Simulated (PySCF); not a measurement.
Isomers of CH10OSi3. Method: PBE0-D3(BJ)/def2-SVP geometry optimisation, gas phase (PySCF). One conformer each; no zero-point energy, no entropy. No frequencies were run at this level. Point groups hold within 0.08 Å.

**Question.** Order them by energy at this level, lowest first, and give relative energies in kcal/mol.
A. `[CH3:1][SiH2:2][Si@H:3]([OH:4])[SiH3:5]` with C1–Si2–Si3–O4 180°, Si2–Si3–O4–H -178°
B. `[CH3:1][Si@@H:2]([OH:3])[SiH2:4][SiH3:5]` with C1–Si2–O3–H -65°, C1–Si2–Si4–Si5 -99°
C. `[SiH3:1][CH2:2][SiH2:3][O:4][SiH3:5]` with Si1–C2–Si3–O4 176°, C2–Si3–O4–Si5 174°

**Answer.** C (0.0), B (16.6), A (21.2).

As drawn, the highest has an O–H bond and an Si–Si bond, which the lowest lacks.

| SMILES | E (Eh) | E rel (kcal/mol) | dipole (D) | point group | A, B, C (MHz) |
| --- | --- | --- | --- | --- | --- |
| [SiH3]C[SiH2]O[SiH3] | -987.03980 | 0.0 | 0.48 | near Cs | 12776, 729.7, 710.8 |
| C[Si@@H](O)[SiH2][SiH3] | -987.01335 | 16.6 | 2.17 | C1 | 3338, 1313, 1145 |
| C[SiH2][Si@H](O)[SiH3] | -987.00596 | 21.2 | 1.01 | C1 | 2633, 1483, 1046 |

Run times: 3 timed runs behind this (PBE0-D3(BJ)/def2-SVP geometry optimisation; inputs of 15 atoms) took 62 s to 2.2 min of wall time each, on one thread of Arm Neoverse V2 (where recorded). Some hosts were shared, so the times are rough.
